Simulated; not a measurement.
Reactions of BF$_{2}$H$_{3}$Si (`B[SiH](F)F`).

Program: an electronic-structure code. Geometries: PBE0-D4/def2-TZVP. ΔE: electronic, gas phase. CBS: MP2 limit from def2 TZ/QZ plus the TZ coupled-cluster correction, frozen cores. This one scheme is used for every species. Double bonds are as drawn, so ΔE can hold a change between cis and trans. DFT in def2-TZVPP. def2 core potentials past Kr. For In, Mo, Se outer-core shells are correlated without core-valence functions, which leaves a few kJ/mol of doubt a bond. Scalar relativity is left out up to krypton. One conformer a species, not always the lowest. Close contacts that the SMILES don't draw, and that count in the energies: S···B 2.09 Å in `B[SiH](F)[S][InH2]`; Se···B 2.25 Å in `B[SiH](F)[SeH]`.

| reaction | CCSD(T)/CBS(def2) (kJ/mol) |
| --- | --- |
| `B[SiH](F)F` + `N=C[SiH3]` → `B[Si](F)(F)[SiH3]` + `C=N` | ? |
| `B[SiH](F)F` + `COC[SiH2]F` → `F[SiH2][SiH](F)F` + `BCOC` | -26 |
| `B[SiH](F)F` + `C/C=C\F` → `B/C(C)=C/F` + `F[SiH2]F` | -71 |
| `B[SiH](F)F` + `[CH2]1[NH][AlH]1` → `[BH2][Al]1[CH2][NH]1` + `F[SiH2]F` | -12 |
| `B[SiH](F)F` + `[SH][InH2]` → `B[SiH](F)[S][InH2]` + H–F | ? |
| `B[SiH](F)F` + `[NH]=[Mo](=[NH])([NH2])[Cl]` → `B[SiH](N)F` + `[NH]=[Mo](=[NH])([F])[Cl]` | 36 |
| `B[SiH](F)F` + `[OH][Zn][SH]` → `[BH2][Zn][OH]` + `F[SiH](F)S` | 12 |
| `B[SiH](F)F` + `[OH][Al]([OH])[F]` → `B[O][Al]([OH])[F]` + `F[SiH2]F` | -170 |
| `B[SiH](F)F` + `N[SiH2]CCl` → `B[SiH](F)[SiH2]N` + `FCCl` | ? |
| `B[SiH](F)F` + `FCO[SiH2][SeH]` → `B[SiH](F)[SeH]` + `FCO[SiH2]F` | -17 |

Question: Fill in the missing values. (Estimate.)

Answer: the program gave: `B[SiH](F)F` + `N=C[SiH3]` → `B[Si](F)(F)[SiH3]` + `C=N`: -5.0 kJ/mol; `B[SiH](F)F` + `[SH][InH2]` → `B[SiH](F)[S][InH2]` + H–F: +26.5 kJ/mol; `B[SiH](F)F` + `N[SiH2]CCl` → `B[SiH](F)[SiH2]N` + `FCCl`: +240.2 kJ/mol.

Largest T1 diagnostic: 0.021, for `[NH]=[Mo](=[NH])([F])[Cl]`.

Wall times of runs on species here (2 to 12 atoms): PBE0-D4/def2-TZVPP single point (29 runs), 0.15 to 4.8 s each; PBE0-D4/def2-TZVP relaxation (28 runs), 0.76 s to 1.7 min each; CCSD(T)/def2-TZVPP single point (27 runs), 0.25 s to 3.5 min each; PBE0-D4/def2-TZVP vibrational analysis (24 runs), 1.2 s to 3.6 min each. They ran on 2 to 4 threads of various AMD EPYC, Arm Neoverse and Intel Xeon processors (where recorded). Some hosts were shared, and the program was a development build.
